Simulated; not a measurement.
**Redistribution: Si(CH3)F3 + SiH(SiH3)2F → Si(CH3)(SiH3)F2 + SiH(SiH3)F2**

Species: Si(CH3)F3, singlet; SiH(SiH3)2F, singlet; Si(CH3)(SiH3)F2, singlet; SiH(SiH3)F2, singlet. The partners trade F for SiH3; both sit on Si, so the bond types are kept.

Shapes, held fixed at every level: PBE0-D4/def2-TZVP. Programs: an electronic-structure code. The zero-point and thermal change to 298 K, harmonic and unscaled (PBE0-D4/def2-TZVP), is -0.1 kJ/mol.

| level | kind | ΔH(298 K) (kJ/mol) | less CCSD(T)/CBS estimate |
| --- | --- | --- | --- |
| SPW92/def2-TZVPP | LDA | +24.9 | -0.1 |
| PBE-D4/def2-TZVPP | GGA | +22.0 | -3.0 |
| PBE0-D4/def2-TZVPP | global hybrid | +25.6 | +0.6 |
| wB97X-V/def2-TZVPP | range-separated hybrid | +21.5 | -3.5 |
| MP2/def2-TZVPP | perturbation theory | +25.8 | +0.8 |
| CCSD(T)/def2-TZVPP | coupled cluster or CI | +26.3 | +1.3 |
| CCSD/def2-TZVPP | coupled cluster or CI | +26.3 | +1.3 |
| CCSD(T)/CBS estimate | coupled cluster or CI | +25.0 | 0.0 |

The highest level, CCSD(T)/CBS estimate, gives ΔH(298 K) = +25.0 kJ/mol; the levels span +21.5 to +26.3. The column of differences is taken from that level and isn't an error. No measured value is set beside it here. The CBS estimate extrapolates MP2 from def2-TZVPP and def2-QZVPP and adds CCSD(T) − MP2 in the triple-zeta set, cores frozen.

Timing: 24 of the runs behind this (inputs of 8 to 11 atoms) took 0.85 s to 2.8 min of wall time each (median 4 s), on 2 to 4 threads of Arm Neoverse V1 or Arm Neoverse V2 (where recorded). Some hosts were shared, so the times are rough. The program was a development build.
